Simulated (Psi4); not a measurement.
Here is a job for Psi4.
```
memory 2 GB

molecule {
-1 2
  B     0.02149908   -0.02457271   -0.04758981
  Br   -1.60547699   -1.16290569   -0.12149488
  Br    0.01555139    1.76890099   -0.90300304
  Br    1.58685430   -0.60248491    1.03129646
}

set basis 6-31g
set reference uhf

energy('scf')
print_variables()
```

### Question
What total energy does Psi4 with HF/6-31G give?

### Answer
-7738.885765 Ha

### Question
What number of basis functions does HF/6-31G give?

### Answer
96

### Question
Predict the <S^2> from HF/6-31G.

### Answer
0.777

### Question
Predict the nuclear repulsion energy from HF/6-31G.

### Answer
705.1336 Eh

A gas-phase anion may not be bound at this level; its values then depend on the basis.

These values belong to the state on which the SCF converged, which isn't shown to be the lowest.
